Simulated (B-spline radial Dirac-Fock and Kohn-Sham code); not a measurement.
Binding energies of Th⁴⁵⁺

System: thorium as Th⁴⁵⁺, configuration [Kr] 4d9; nuclear rms radius 5.7848 fm (A = 232).

Model: ΔSCF Dirac-Fock with Breit, self-energy and vacuum polarisation, finite nucleus, configuration average. Program: a B-spline atomic structure program. No correlation. Energies are counted from the vacuum level. Subshells whose hole state is unreliable or did not converge are left out.

All terms are in eV, carry their sign (relaxation lowers the binding energy) and add up to the binding energy; ⟨r⟩ is the mean radius of the orbital in the initial state.

```tsv
subshell	−ε (Koopmans)	relaxation	Gaunt	retardation	self-energy	vacuum polarisation	binding energy	⟨r⟩ (bohr)
K	112490.5	-72.48	-493.48	47.67	-312.40	75.54	111735.3	0.014
L1	22698.1	-31.96	-60.60	4.79	-50.29	11.67	22571.7	0.058
L2	21917.9	-37.48	-101.51	10.03	-3.87	1.25	21786.3	0.048
L3	18481.5	-31.99	-65.72	15.34	-4.56	-0.35	18394.3	0.057
M1	7276.2	-9.75	-12.76	1.03	-12.01	2.76	7245.5	0.151
M2	6927.0	-10.89	-20.92	1.74	-1.24	0.33	6896.0	0.142
M3	6117.2	-9.02	-13.39	3.22	-1.25	-0.11	6096.6	0.159
M4	5569.4	-11.40	-9.46	0.86	0.76	-0.12	5550.0	0.137
N1	3171.5	-1.72	-3.94	0.39	-3.70	0.85	3163.4	0.311
N2	3011.9	-1.85	-6.25	0.58	-0.37	0.10	3004.1	0.307
N3	2761.6	-1.50	-3.97	1.04	-0.39	-0.03	2756.8	0.334
N4,5	2481.4	-1.62	-2.20	0.35	0.14	-0.04	2478.0	0.331
```

For the deepest level, K (1s), the Breit terms make up -0.399 % of the binding energy, QED -0.212 % and orbital relaxation -0.065 %.

Spin-orbit splittings: 2p 3392.0 eV, 3p 799.4 eV, 4p 247.3 eV.

Going to the tabulated ground configuration of the next ion removes an electron from N4,5 (4d), computed at 2478.0 eV. NIST lists 2455 ± 4 eV as the ionisation energy of this species (theoretical), -22.99 eV from the computed value. Where a p, d or f shell is open in either ion the computed value averages over both j values and all terms, while the table refers to the lowest levels; that difference holds spin-orbit splitting (largest in heavy or highly charged ions), term energies where several electrons share open shells, and correlation, and it can reach 10 % or more.
